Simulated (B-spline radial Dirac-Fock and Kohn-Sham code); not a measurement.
Magnetic form factor of the 3d shell of Pa⁶⁴⁺

System: Pa⁶⁴⁺, 1s2 2s2 2p6 3s2 3p6 3d9.

The run's input, task.json:

```json
{"items": [{
  "Z": 91,
  "q": 64,
  "cfg": [[1, 0, 2], [2, 0, 2], [2, 1, 6], [3, 0, 2], [3, 1, 6], [3, 2, 9]],
  "A": 231,
  "rrms": 5.6995,
  "do": ["scatter"],
  "s": [0.0, 0.09, 0.11, 0.13, 0.16, 0.2, 0.24, 0.29, 0.35, 0.42, 0.51, 0.62, 0.75, 0.91, 1.1, 1.33, 1.61, 1.95, 2.36, 2.86, 3.47, 4.2, 5.08],
  "pz": [0, 0.1, 0.2, 0.3, 0.4, 0.5, 0.6, 0.8, 1.0, 1.2, 1.4, 1.6, 1.8, 2.0, 2.5, 3.0, 4.0, 5.0, 7.0, 10.0, 15.0, 20.0, 30.0, 40.0, 60.0, 100.0],
  "hv_scatter": [10000, 17479.3, 30000, 50000, 100000, 200000, 500000, 1000000]
}]}
```

Launch: `python xray_run.py task.json out`

These are calculated numbers from a radial atomic solver; the model is Dirac-Fock densities. ⟨j_K⟩ is the integral of the 3d radial density with the spherical Bessel function j_K(4πsr), s = sin θ/λ.

| s (Å⁻¹) | ⟨j0⟩ | ⟨j2⟩ | ⟨j4⟩ |
| --- | --- | --- | --- |
| 0 | 1.0000 | 0.0000 | 0.0000 |
| 0.09 | 0.9987 | 0.0005 | 0.0000 |
| 0.11 | 0.9981 | 0.0007 | 0.0000 |
| 0.13 | 0.9974 | 0.0010 | 0.0000 |
| 0.16 | 0.9960 | 0.0016 | 0.0000 |
| 0.2 | 0.9938 | 0.0025 | 0.0000 |
| 0.24 | 0.9911 | 0.0035 | 0.0000 |
| 0.29 | 0.9871 | 0.0052 | 0.0000 |
| 0.35 | 0.9812 | 0.0075 | 0.0000 |
| 0.42 | 0.9730 | 0.0107 | 0.0000 |
| 0.51 | 0.9605 | 0.0157 | 0.0001 |
| 0.62 | 0.9422 | 0.0228 | 0.0002 |
| 0.75 | 0.9165 | 0.0328 | 0.0005 |
| 0.91 | 0.8796 | 0.0468 | 0.0010 |
| 1.1 | 0.8291 | 0.0656 | 0.0020 |
| 1.33 | 0.7604 | 0.0902 | 0.0040 |

Radial moments of the shell: ⟨r²⟩ = 0.02103, ⟨r⁴⟩ = 0.0007470, ⟨r⁶⟩ = 4.023e-05 in powers of bohr.
